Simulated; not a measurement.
The numbers below are computed, except where a source is named.
Task: The francium ion Fr+, 86 electrons, occupied as [Rn]. Code: a radial shooting solver on a logarithmic mesh with Libxc functionals. Model: Dirac Kohn-Sham, PBEsol, spin-unpolarised, spherical densities, point nucleus. Some entries of the table are withheld. Estimate them.

orbital  occ.  eigenvalue (Ry)  <1/r> (bohr^-1)  <r> (bohr)
1s1/2       2              (1)            111.6     0.01479
2s1/2       2        -1359.401            27.88     0.06146
2p1/2       2        -1308.219            27.79     0.05011
2p3/2       4        -1094.433            21.36     0.05967
3s1/2       2        -335.5216            10.19      0.1598
3p1/2       2        -312.3548            10.09      0.1506
3p3/2       4        -263.8468            8.396      0.1679
3d3/2       4        -226.4960            8.299      0.1453
3d5/2       6        -216.3896            7.940      0.1505
4s1/2       2        -81.41792            4.350      0.3500
4p1/2       2              (2)            4.238         (3)
4p3/2       4              (4)            3.653         (5)
4d3/2       4              (6)            3.466      0.3851
4d5/2       6              (7)            3.340      0.3961
4f5/2       6        -18.56393              (8)      0.3945
4f7/2       8        -18.00392              (9)      0.4002
5s1/2       2        -16.61334            1.876      0.7503
5p1/2       2        -12.85612            1.760      0.7891
5p3/2       4        -10.21864            1.546      0.8720
5d3/2       4         -4.81284            1.301        (10)
5d5/2       6         -4.44734            1.254        (11)
6s1/2       2         -2.46919           0.7434       1.763
6p1/2       2         -1.53200           0.6347       2.042
6p3/2       4         -1.19067           0.5499       2.319

Result: 
(1) 1s1/2 eigenvalue (Ry): -7436.839
(2) 4p1/2 eigenvalue (Ry): -71.18281
(3) 4p1/2 <r> (bohr): 0.3496
(4) 4p3/2 eigenvalue (Ry): -58.90426
(5) 4p3/2 <r> (bohr): 0.3851
(6) 4d3/2 eigenvalue (Ry): -42.41327
(7) 4d5/2 eigenvalue (Ry): -40.12975
(8) 4f5/2 <1/r> (bohr^-1): 3.043
(9) 4f7/2 <1/r> (bohr^-1): 2.996
(10) 5d3/2 <r> (bohr): 1.017
(11) 5d5/2 <r> (bohr): 1.050

The run behind this took 0.2 s on one thread (processor not recorded).
